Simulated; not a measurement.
(Me)2Ti(OSiH2)2O (C₂H₁₀O₃Si₂Ti), 18 atoms. Hardware: 2 threads of AMD EPYC 7R13 on a shared host and a share (18 GiB) of an NVIDIA H100 80GB HBM3.

Correlated methods freeze 20 core orbitals; core or outer-core shells of Ti are correlated, in sets that lack core-valence functions.

Question: How many basis functions does each of these runs have, and roughly what does it cost? PBE0-D4/def2-TZVP, charge 0 singlet, energy, from earlier orbitals; PBE-D4/def2-TZVP, charge 0 singlet, energy, from earlier orbitals; r2SCAN0-D4/def2-TZVP, charge 0 singlet, energy, from earlier orbitals; CCSD(T)/def2-SVP, charge 0 singlet, energy, from earlier orbitals; MP2/def2-TZVP, charge 0 singlet, energy, from earlier orbitals; r2SCAN-D4/def2-TZVP, charge 0 triplet at the geometry of the charge 0 singlet, energy, from earlier orbitals; PBE-D4/def2-TZVP, charge 1 doublet at the geometry of the charge 0 singlet, energy, from earlier orbitals; B2PLYP/def2-TZVP, charge 1 doublet at the geometry of the charge 0 singlet, energy, from earlier orbitals; RPA@PBE/def2-TZVP, charge 0 singlet, energy, from earlier orbitals; PBE0-D4/def2-TZVP, charge 1 doublet at the geometry of the charge 0 singlet, energy; r2SCAN-D4/def2-TZVP, charge 0 singlet, energy and forces, from earlier orbitals; PBE-D4/def2-TZVP, charge 0 triplet at the geometry of the charge 0 singlet, energy, from earlier orbitals.

Answer: Other jobs shared the machine, so times can vary by a factor of up to 3.

```
                                                                                                         run  functions  fitting or Cholesky vectors  wall time  peak host memory (GiB)
                                           PBE-D4/def2-TZVP, charge 0 singlet, energy, from earlier orbitals        334                         2170      4.9 s                    0.84
   PBE-D4/def2-TZVP, charge 1 doublet at the geometry of the charge 0 singlet, energy, from earlier orbitals        334                         2170        6 s                    0.91
                                              MP2/def2-TZVP, charge 0 singlet, energy, from earlier orbitals        334                         2348      7.5 s                    0.84
                                           CCSD(T)/def2-SVP, charge 0 singlet, energy, from earlier orbitals        187                         1872        8 s                    0.78
   B2PLYP/def2-TZVP, charge 1 doublet at the geometry of the charge 0 singlet, energy, from earlier orbitals        334                         2348        8 s                     1.6
                                       r2SCAN0-D4/def2-TZVP, charge 0 singlet, energy, from earlier orbitals        334                         2255      8.5 s                     0.9
                                          PBE0-D4/def2-TZVP, charge 0 singlet, energy, from earlier orbitals        334                         2255        9 s                    0.86
                             r2SCAN-D4/def2-TZVP, charge 0 singlet, energy and forces, from earlier orbitals        334                         2170        9 s                    0.88
                         PBE0-D4/def2-TZVP, charge 1 doublet at the geometry of the charge 0 singlet, energy        334                         2255       10 s                    0.97
   PBE-D4/def2-TZVP, charge 0 triplet at the geometry of the charge 0 singlet, energy, from earlier orbitals        334                         2170       11 s                    0.95
                                          RPA@PBE/def2-TZVP, charge 0 singlet, energy, from earlier orbitals        334                         2348       12 s                     1.6
r2SCAN-D4/def2-TZVP, charge 0 triplet at the geometry of the charge 0 singlet, energy, from earlier orbitals        334                         2170       13 s                     1.1
```
